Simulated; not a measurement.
Reactions of `S=C[SiH2][SeH]`.

Program: an electronic-structure code. Geometries: PBE0-D4/def2-TZVP. ΔE: electronic, gas phase. CCSD(T)/CBS adds triple-zeta CCSD(T) − MP2 to the extrapolated MP2 energy (def2 sets, frozen cores). This one scheme is used for every species. DFT in def2-TZVPP. def2 core potentials past Kr. For Br, Se, Sn outer-core shells are correlated without core-valence functions, which leaves a few kJ/mol of doubt a bond. Scalar relativity is left out up to krypton. One conformer a species, not always the lowest.

| reaction | PBE-D4 (kJ/mol) | CCSD/CBS(def2) (kJ/mol) | CCSD(T)/CBS(def2) (kJ/mol) |
| --- | --- | --- | --- |
| `S=C[SiH2][SeH]` + H–F → `F[SiH2][SeH]` + `C=S` | -121 | -136 | -131 |
| `S=C[SiH2][SeH]` → `[SeH][SiH]1CS1` | -108 | -97 | -97 |
| `S=C[SiH2][SeH]` + H₂Se → `[SeH][SiH2][SeH]` + `C=S` | -63 | -66 | -66 |
| `S=C[SiH2][SeH]` + `OPO` → `OP(O)[SeH]` + `[SiH3]C=S` | 26 | 40 | 38 |
| `S=C[SiH2][SeH]` + `C=CN=C` → `C=C/N=C\[SeH]` + `[SiH3]C=S` | 78 | 95 | 91 |
| `S=C[SiH2][SeH]` + `[CH3][SnH3]` → `[CH3][SnH2][SeH]` + `[SiH3]C=S` | -14 | -24 | -23 |
| `S=C[SiH2][SeH]` + H₂ → `[SiH3]C=S` + H₂Se | 50 | 42 | 47 |
| `S=C[SiH2][SeH]` + `OCF` → `FCO[SiH2][SeH]` + `C=S` | -78 | -95 | -92 |
| `S=C[SiH2][SeH]` + HBr → `S=C[SiH2]Br` + H₂Se | -27 | -33 | -32 |
| `S=C[SiH2][SeH]` + H₂ → `C=S` + `[SiH3][SeH]` | -10 | -22 | -16 |

Largest T1 diagnostic: 0.016, for `C=S`.

Wall times of runs on species here (2 to 10 atoms): PBE-D4/def2-TZVPP single point (20 runs), 0.1 to 4.5 s each; PBE0-D4/def2-TZVP vibrational analysis (16 runs), 0.15 s to 3 min each. They ran on 2 to 4 threads of various AMD EPYC, Arm Neoverse and Intel Xeon processors (where recorded). Some hosts were shared with other jobs. The program was a development build.
